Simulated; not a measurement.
All-electron atom: the protactinium ion Pa+ in [Rn] 5f2 6d1 7s1 (not the ground configuration).

All-electron calculation, scalar-relativistic Kohn-Sham, r2SCAN, spin-unpolarised, spherical densities, finite nucleus; meta-GGA in the generalised Kohn-Sham scheme; Fermi nuclear charge, rms radius 5.6995 fm. Program: a radial shooting solver on a logarithmic mesh with Libxc functionals.

Energy parts (eV):
| part | energy |
|---|---|
| total | -739974.21 |
| kinetic | 865369.51 |
| electron-nucleus | -1868252.49 |
| Hartree | 275501.74 |
| exchange-correlation | -12592.97 |

Orbitals (lengths in bohr, moments of r in powers of bohr; r(max) is where P^2 peaks):
orbital  occ.  eigenvalue (eV)    r(max)
1s          2        -113023.4  0.008288
2s          2        -21085.93   0.04911
2p          6        -17591.37   0.04184
3s          2        -5322.420    0.1388
3p          6        -4345.865    0.1413
3d         10        -3479.902    0.1156
4s          2        -1359.062    0.3096
4p          6        -1038.711    0.3301
4d         10        -708.9198    0.3335
4f         14        -358.1378    0.2915
5s          2        -304.8417    0.6474
5p          6        -206.7798    0.7179
5d         10        -100.9190    0.8143
6s          2         -52.7027     1.390
6p          6         -29.1231     1.654
7s          1          -8.9373     3.472
5f          2          -7.9362     1.110
6d          1          -7.6605     2.383

The highest occupied level is 6d at -7.660 eV. Summed over all electrons, <r^2> = 81.82 bohr^2, which gives a Langevin (diamagnetic) susceptibility term of -64.8 x 10^-6 cm^3/mol.

Time and hardware: the calculation behind this took 0.16 s on one thread (processor not recorded).
